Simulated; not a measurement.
All-electron atom: Am in [Rn] 5f7 7s2 (the NIST ground configuration).

All-electron calculation, scalar-relativistic Kohn-Sham, BLYP, spin-polarised, spherical densities, finite nucleus; open shells are filled with parallel spins first (spin-orbit coupling, left out, can overturn this in heavy ions); Fermi nuclear charge, rms radius 5.9048 fm. Program: a radial shooting solver on a logarithmic mesh with Libxc functionals.

Energy parts (hartree):
part                       energy
total                 -30367.6140
kinetic                36159.2204
electron-nucleus      -77284.4000
Hartree                11259.2791
exchange-correlation    -501.7135

Orbitals (lengths in bohr, moments of r in powers of bohr; r(max) is where P^2 peaks; r(90%) holds 90 % of the orbital's charge):
| orbital | occ. | eigenvalue (hartree) | r(90%) | <r> | r(max) | <r^2> |
|---|---|---|---|---|---|---|
| 1s up | 1 | -4608.689 | 0.0242 | 0.01301 | 0.007663 | 0.0002390 |
| 1s down | 1 | -4608.689 | 0.0242 | 0.01301 | 0.007663 | 0.0002390 |
| 2s up | 1 | -872.4772 | 0.0854 | 0.05460 | 0.04596 | 0.003553 |
| 2s down | 1 | -872.4765 | 0.0854 | 0.05460 | 0.04596 | 0.003553 |
| 2p up | 3 | -717.0095 | 0.0840 | 0.05131 | 0.03962 | 0.003231 |
| 2p down | 3 | -717.0088 | 0.0840 | 0.05131 | 0.03962 | 0.003231 |
| 3s up | 1 | -222.5248 | 0.207 | 0.1409 | 0.1303 | 0.02276 |
| 3s down | 1 | -222.4985 | 0.207 | 0.1409 | 0.1303 | 0.02276 |
| 3p up | 3 | -179.6807 | 0.218 | 0.1459 | 0.1339 | 0.02471 |
| 3p down | 3 | -179.6531 | 0.218 | 0.1459 | 0.1338 | 0.02470 |
| 3d up | 5 | -144.1930 | 0.206 | 0.1329 | 0.1096 | 0.02063 |
| 3d down | 5 | -144.1715 | 0.206 | 0.1329 | 0.1096 | 0.02063 |
| 4s up | 1 | -57.69217 | 0.435 | 0.3041 | 0.2896 | 0.1043 |
| 4s down | 1 | -57.67496 | 0.435 | 0.3041 | 0.2897 | 0.1043 |
| 4p up | 3 | -43.70636 | 0.474 | 0.3288 | 0.3110 | 0.1227 |
| 4p down | 3 | -43.69202 | 0.474 | 0.3289 | 0.3111 | 0.1227 |
| 4d up | 5 | -30.22381 | 0.503 | 0.3406 | 0.3138 | 0.1334 |
| 4d down | 5 | -30.20798 | 0.503 | 0.3406 | 0.3138 | 0.1333 |
| 4f up | 7 | -16.16822 | 0.515 | 0.3339 | 0.2707 | 0.1301 |
| 4f down | 7 | -16.14298 | 0.515 | 0.3338 | 0.2708 | 0.1300 |
| 5s up | 1 | -12.95399 | 0.884 | 0.6270 | 0.5971 | 0.4392 |
| 5s down | 1 | -12.86964 | 0.881 | 0.6254 | 0.5961 | 0.4370 |
| 5p up | 3 | -8.56815 | 1.01 | 0.7076 | 0.6651 | 0.5617 |
| 5p down | 3 | -8.45799 | 1.00 | 0.7053 | 0.6636 | 0.5583 |
| 5d up | 5 | -4.11042 | 1.20 | 0.8258 | 0.7480 | 0.7743 |
| 5d down | 5 | -3.97690 | 1.20 | 0.8231 | 0.7454 | 0.7699 |
| 5f up | 7 | -0.12419 | 2.20 | 1.340 | 0.9589 | 2.289 |
| 6s up | 1 | -1.89605 | 1.97 | 1.382 | 1.263 | 2.137 |
| 6s down | 1 | -1.76722 | 1.99 | 1.397 | 1.268 | 2.185 |
| 6p up | 3 | -0.86329 | 2.52 | 1.735 | 1.523 | 3.400 |
| 6p down | 3 | -0.76868 | 2.60 | 1.778 | 1.541 | 3.580 |
| 7s up | 1 | -0.14322 | 5.97 | 4.025 | 3.369 | 18.45 |
| 7s down | 1 | -0.12959 | 6.24 | 4.200 | 3.507 | 20.10 |

The highest occupied level is 5f up at -3.379 eV. The electron density at the nucleus is 8.757e+06 e/bohr^3 (large components only). The spin density at the nucleus is -0.11 e/bohr^3 (1s 0.08, 2s -2.45, 3s -18.75, 4s 18.10, 5s -74.96, 6s 57.46, 7s 20.42). Summed over all electrons, <r^2> = 96.31 bohr^2, which gives a Langevin (diamagnetic) susceptibility term of -76.3 x 10^-6 cm^3/mol. For comparison, the ionisation energy in NIST's Atomic Spectra Database is 5.974 eV (measured). In exact Kohn-Sham theory the highest level is minus the ionisation energy, but local and semilocal functionals leave it too shallow, through self-interaction and a potential that decays too fast; potentials with the right tail come closer.

Timing: the run behind this took 0.48 s on one thread (processor not recorded).
